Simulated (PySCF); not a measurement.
Isomers of C5H13OPSi, from PBE0-D3(BJ)/def2-SVP geometry optimisation, gas phase (PySCF). One conformer each, no zero-point energy, no frequencies.

Problem. Which is lowest in electronic energy at this level?
A. `[CH3:1][Si@H:2]1[CH2:3][CH2:4][P@H:5](=[O:6])[CH2:7][CH2:8]1` with C1–Si2–C3–C4 173°, Si2–C3–C4–P5 -58°, C3–C4–P5–O6 -176°, C4–P5–C7–C8 -57°: A = 3043, B = 871.9, C = 730.4 MHz, dipole 4.76 D
B. `[CH3:1][SiH2:2][P:3]1[CH2:4][CH2:5][O:6][CH2:7][CH2:8]1` with C1–Si2–P3–C4 168°, Si2–P3–C4–C5 -153°, P3–C4–C5–O6 63°, C4–C5–O6–C7 -68°, C5–O6–C7–C8 68°: A = 2954, B = 826.8, C = 720.3 MHz, dipole 0.92 D
C. `[SiH3:1][CH2:2][P:3]1[CH2:4][CH2:5][O:6][CH2:7][CH2:8]1` with Si1–C2–P3–C4 -171°, C2–P3–C4–C5 156°, P3–C4–C5–O6 -64°, C4–C5–O6–C7 67°, C5–O6–C7–C8 -66°: A = 3263, B = 758.6, C = 664.8 MHz, dipole 0.85 D

Solution. A. That is `C[Si@H]1CC[P@H](=O)CC1`, 23.8 kcal/mol below the next.

```csv
SMILES,mapped SMILES,E (Eh),relative (kcal/mol),relative (kJ/mol),dipole (D)
C[Si@H]1CC[P@H](=O)CC1,[CH3:1][Si@H:2]1[CH2:3][CH2:4][P@H:5](=[O:6])[CH2:7][CH2:8]1,-903.52062,0.0,0.0,4.76
C[SiH2]P1CCOCC1,[CH3:1][SiH2:2][P:3]1[CH2:4][CH2:5][O:6][CH2:7][CH2:8]1,-903.48273,23.8,99.5,0.92
[SiH3]CP1CCOCC1,[SiH3:1][CH2:2][P:3]1[CH2:4][CH2:5][O:6][CH2:7][CH2:8]1,-903.46709,33.6,140.5,0.85
```

As drawn, the lowest has a P=O bond, which the highest lacks.

Time and hardware: 3 timed runs behind this (PBE0-D3(BJ)/def2-SVP geometry optimisation; inputs of 21 atoms) took 62 s to 3.7 min of wall time each, on one thread of various AMD EPYC and Arm Neoverse processors. The hosts were shared with other jobs, which can slow a run.
